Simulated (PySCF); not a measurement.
C₂H₈N₂Si.
SMILES with atom numbers: `[CH2:1]1[CH2:2][NH:3][SiH2:4][NH:5]1` (hydrogens: H6, H7 on C1; H8, H9 on C2; H10 on N3; H11, H12 on Si4; H13 on N5)

The same species was optimised twice, with GFN2-xTB and with PBE0-D3(BJ)/def2-SVP (PySCF), and the same property calculations (PySCF, gas phase) were run on both structures.

```
     coordinate  GFN2-xTB  PBE0-D3(BJ)/def2-SVP  change
    Si4–H11 (Å)     1.466                 1.501  +0.035
    Si4–H12 (Å)     1.466                 1.501  +0.035
     Si4–N5 (Å)     1.722                 1.739  +0.017
     N3–Si4 (Å)     1.722                 1.738  +0.016
      C1–H6 (Å)     1.099                 1.110  +0.011
      C2–H9 (Å)     1.099                 1.110  +0.011
      C1–H7 (Å)     1.095                 1.104  +0.009
      C2–H8 (Å)     1.095                 1.104  +0.009
      C1–N5 (Å)     1.447                 1.454  +0.007
      C2–N3 (Å)     1.447                 1.454  +0.007
     N5–H13 (Å)     1.006                 1.012  +0.006
     N3–H10 (Å)     1.006                 1.012  +0.006
      C1–C2 (Å)     1.527                 1.528  +0.001
H11–Si4–H12 (°)     112.5                 105.6    -6.9
 N3–Si4–H11 (°)     106.7                 112.8    +6.1
 N5–Si4–H12 (°)     106.7                 112.9    +6.2
 N3–Si4–H12 (°)     119.0                 116.5    -2.5
 N5–Si4–H11 (°)     118.9                 116.5    -2.4
  C2–N3–H10 (°)     113.8                 115.7    +1.9
  C1–N5–H13 (°)     113.8                 115.6    +1.8
  C1–N5–Si4 (°)     111.7                 110.4    -1.3
```

Rotational constants: A = 6476, B = 4543, C = 2916 MHz (GFN2-xTB) against A = 6361, B = 4493, C = 2874 MHz (PBE0-D3(BJ)/def2-SVP). Point groups within 0.08 Å: C2 and C2. Atoms that the bonding makes alike are paired by their places after alignment.

On the GFN2-xTB structure: lowest singlet, TDDFT (eV) 5.52 [B3LYP/def2-SVPD]; lowest triplet, Tamm–Dancoff (eV) 5.30 [B3LYP/def2-SVPD]; isotropic polarisability (au) 63.5 [B3LYP/def2-SVPD]; HOMO (eV) -6.31 [B3LYP/def2-SVPD]; LUMO (eV) 0.24 [B3LYP/def2-SVPD]; dipole (D) 0.62 [B3LYP/def2-SVPD]; HOMO (eV) -6.43 [PBE0/pcSseg-1]; LUMO (eV) 0.78 [PBE0/pcSseg-1]; dipole (D) 0.69 [PBE0/pcSseg-1]; GIAO shielding of C1/C2 (mean) (ppm) 139.2 [PBE0/pcSseg-1]; GIAO shielding of N3/N5 (mean) (ppm) 247.3 [PBE0/pcSseg-1]; GIAO shielding of Si4 (ppm) 375.8 [PBE0/pcSseg-1]; C1s of C1 (eV) 291.36 [delta-SCF UKS SCAN, pcX-2 on the ionised atom, pcseg-1 elsewhere, spin-free X2C]; N1s of N3 (eV) 404.12 [delta-SCF UKS SCAN, pcX-2 on the ionised atom, pcseg-1 elsewhere, spin-free X2C]; Si1s of Si4 (eV) 1846.54 [delta-SCF UKS SCAN, pcX-2 on the ionised atom, pcseg-1 elsewhere, spin-free X2C]; Si2p of Si4 (eV) 106.86 [delta-SCF UKS SCAN, pcX-2 on the ionised atom, pcseg-1 elsewhere, spin-free X2C].

Task: What do these properties become on the PBE0-D3(BJ)/def2-SVP structure?

Result: 
```tsv
property	level	on GFN2-xTB	on PBE0-D3(BJ)/def2-SVP	change
lowest singlet, TDDFT (eV)	B3LYP/def2-SVPD	5.52	5.57	+0.05
lowest triplet, Tamm–Dancoff (eV)	B3LYP/def2-SVPD	5.30	5.35	+0.05
isotropic polarisability (au)	B3LYP/def2-SVPD	63.5	65.0	+1.5
HOMO (eV)	B3LYP/def2-SVPD	-6.31	-6.36	-0.05
LUMO (eV)	B3LYP/def2-SVPD	0.24	0.24	0.00
dipole (D)	B3LYP/def2-SVPD	0.62	0.80	+0.18
energy, GFN2-xTB geometry as zero (kcal/mol)	B3LYP/def2-SVPD	0.0	-2.8	-2.8
HOMO (eV)	PBE0/pcSseg-1	-6.43	-6.48	-0.05
LUMO (eV)	PBE0/pcSseg-1	0.78	0.79	+0.01
dipole (D)	PBE0/pcSseg-1	0.69	0.88	+0.19
energy, GFN2-xTB geometry as zero (kcal/mol)	PBE0/pcSseg-1	0.0	-2.0	-2.0
GIAO shielding of C1/C2 (mean) (ppm)	PBE0/pcSseg-1	139.2	137.5	-1.7
GIAO shielding of N3/N5 (mean) (ppm)	PBE0/pcSseg-1	247.3	246.9	-0.4
GIAO shielding of Si4 (ppm)	PBE0/pcSseg-1	375.8	375.8	0.0
C1s of C1 (eV)	delta-SCF UKS SCAN, pcX-2 on the ionised atom, pcseg-1 elsewhere, spin-free X2C	291.36	291.46	+0.10
N1s of N3 (eV)	delta-SCF UKS SCAN, pcX-2 on the ionised atom, pcseg-1 elsewhere, spin-free X2C	404.12	404.23	+0.11
Si1s of Si4 (eV)	delta-SCF UKS SCAN, pcX-2 on the ionised atom, pcseg-1 elsewhere, spin-free X2C	1846.54	1846.76	+0.22
Si2p of Si4 (eV)	delta-SCF UKS SCAN, pcX-2 on the ionised atom, pcseg-1 elsewhere, spin-free X2C	106.86	107.04	+0.18
```

The heavy atoms differ by 0.013 Å rms after alignment (one structure mirrored). Among all bonds Si4–H11 and Si4–H12 change most and about equally (+0.035 Å). Changes are differences of the printed values. Neither structure is proved a minimum here.

Cost: 7 timed runs behind this (inputs of 13 atoms) took 10 to 52 s of wall time each (median 21 s), on one thread (processor not recorded). For example: PBE0/pcSseg-1 NMR shielding (2 runs), 10 to 18 s each; PBE0-D3(BJ)/def2-SVP geometry optimisation, 21 s; TDDFT B3LYP/def2-SVPD (2 runs), 14 to 52 s each. This isn't a like-for-like benchmark.
